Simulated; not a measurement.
Total energies of InMe2(OH) (C₂H₇InO) from the program at r2SCAN-D4/def2-TZVPD, gas phase (1 Eh = 27.2114 eV = 2625.5 kJ/mol). The reference geometry is relaxed at PBE-D4/def2-SVP.

```
                 state   geometry  energy (Eh)
      charge 0 singlet  reference   -345.84346
     charge -1 doublet  reference   -345.83613
free In atom (doublet)          –   -190.18157
 free C atom (triplet)          –    -37.83299
 free H atom (doublet)          –     -0.49993
 free O atom (triplet)          –    -75.05928
```

In the def2 sets In takes a core potential; there is no spin–orbit coupling.

Question: Work out the vertical electron affinity, to the doublet.

Answer: E(charge 0 singlet) − E(charge -1 doublet) = -345.84346 − (-345.83613) = -0.00733 Eh = -0.20 eV; negative, so the extra electron isn't bound.

Question: What is the binding energy per atom against free atoms?

Answer: Atoms: 1 × (-190.18157) + 2 × (-37.83299) + 7 × (-0.49993) + 1 × (-75.05928) = -344.40634 Eh. Binding: -344.40634 − (-345.84346) = 1.43712 Eh = 39.11 eV, or 3.56 eV for each of 11 atoms (no zero-point energy, no counterpoise term).

At r2SCAN-D4/def2-TZVPD the highest occupied level of the charge -1 doublet lies above zero (up to 1.45 eV). By energy differences it is unbound by 0.20 eV (vertical, against the charge 0 singlet, at r2SCAN-D4/def2-TZVPD) and held by the finite basis.

Of two timed runs behind this (r2SCAN-D4/def2-TZVPD single point; inputs of 11 atoms), the shorter took 3.4 s of wall time and the longer 16 s, on 4 threads of Arm Neoverse V2. Launch command: `dft run in.yaml --threads 4 --pin off --events-out ev --progress --plain --max-ram 3916MiB`. The hosts were shared, so the times are rough. The program was a development build.
